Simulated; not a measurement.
GaMe2(NH2) (C2H8GaN), 12 atoms. Hardware: 2 threads of Arm Neoverse V1 on a shared host.

Correlated methods freeze 12 core orbitals; core or outer-core shells of Ga are correlated, in sets that lack core-valence functions.

How many basis functions does each of these runs have, and roughly what does it cost? r2SCAN0-D4/def2-TZVP, charge 0 singlet, energy, from earlier orbitals; MP2/def2-TZVP, charge 0 singlet, energy, from earlier orbitals; B2PLYP/def2-TZVP, charge 0 singlet, energy, from earlier orbitals; r2SCAN-D4/def2-TZVP, charge 0 singlet, energy, from earlier orbitals; PBE-D4/def2-TZVP, charge 0 singlet, energy and forces, from earlier orbitals; PBE0-D4/def2-TZVP, charge 0 singlet, energy, from earlier orbitals; PBE0-D4/def2-SVP, charge 0 singlet, energy, from earlier orbitals; PBE-D4/def2-SVP, charge 0 singlet, energy, from earlier orbitals; revPBE-D4/def2-TZVP, charge 0 singlet, energy, from earlier orbitals; CCSD(T)/def2-SVP, charge 0 singlet, energy, from earlier orbitals; PBE0-D4/def2-SVP, charge 0 singlet, energy with a search over starts; B3LYP-D4/def2-SVP, charge 0 singlet, relaxation, 19 steps.

Other jobs shared the machine, so times can vary by a factor of up to 3. A dash marks memory too small to be measured apart from the calling script's.

```json
{"run": "PBE-D4/def2-SVP, charge 0 singlet, energy, from earlier orbitals", "functions": "114", "fitting or Cholesky vectors": "1307", "wall time": "1.6 s", "peak host memory (GiB)": "–"}
{"run": "PBE0-D4/def2-SVP, charge 0 singlet, energy, from earlier orbitals", "functions": "114", "fitting or Cholesky vectors": "1341", "wall time": "2.1 s", "peak host memory (GiB)": "–"}
{"run": "revPBE-D4/def2-TZVP, charge 0 singlet, energy, from earlier orbitals", "functions": "189", "fitting or Cholesky vectors": "1235", "wall time": "2.8 s", "peak host memory (GiB)": "–"}
{"run": "PBE0-D4/def2-SVP, charge 0 singlet, energy with a search over starts", "functions": "114", "fitting or Cholesky vectors": "1341", "wall time": "3.2 s", "peak host memory (GiB)": "–"}
{"run": "MP2/def2-TZVP, charge 0 singlet, energy, from earlier orbitals", "functions": "189", "fitting or Cholesky vectors": "1310", "wall time": "3.3 s", "peak host memory (GiB)": "–"}
{"run": "PBE-D4/def2-TZVP, charge 0 singlet, energy and forces, from earlier orbitals", "functions": "189", "fitting or Cholesky vectors": "1235", "wall time": "3.5 s", "peak host memory (GiB)": "–"}
{"run": "PBE0-D4/def2-TZVP, charge 0 singlet, energy, from earlier orbitals", "functions": "189", "fitting or Cholesky vectors": "1280", "wall time": "4.1 s", "peak host memory (GiB)": "–"}
{"run": "r2SCAN-D4/def2-TZVP, charge 0 singlet, energy, from earlier orbitals", "functions": "189", "fitting or Cholesky vectors": "1235", "wall time": "5.5 s", "peak host memory (GiB)": "–"}
{"run": "r2SCAN0-D4/def2-TZVP, charge 0 singlet, energy, from earlier orbitals", "functions": "189", "fitting or Cholesky vectors": "1280", "wall time": "6.5 s", "peak host memory (GiB)": "–"}
{"run": "B2PLYP/def2-TZVP, charge 0 singlet, energy, from earlier orbitals", "functions": "189", "fitting or Cholesky vectors": "1310", "wall time": "6.5 s", "peak host memory (GiB)": "–"}
{"run": "CCSD(T)/def2-SVP, charge 0 singlet, energy, from earlier orbitals", "functions": "114", "fitting or Cholesky vectors": "1175", "wall time": "14 s", "peak host memory (GiB)": "0.59"}
{"run": "B3LYP-D4/def2-SVP, charge 0 singlet, relaxation, 19 steps", "functions": "114", "fitting or Cholesky vectors": "1260", "wall time": "47 s", "peak host memory (GiB)": "–"}
```
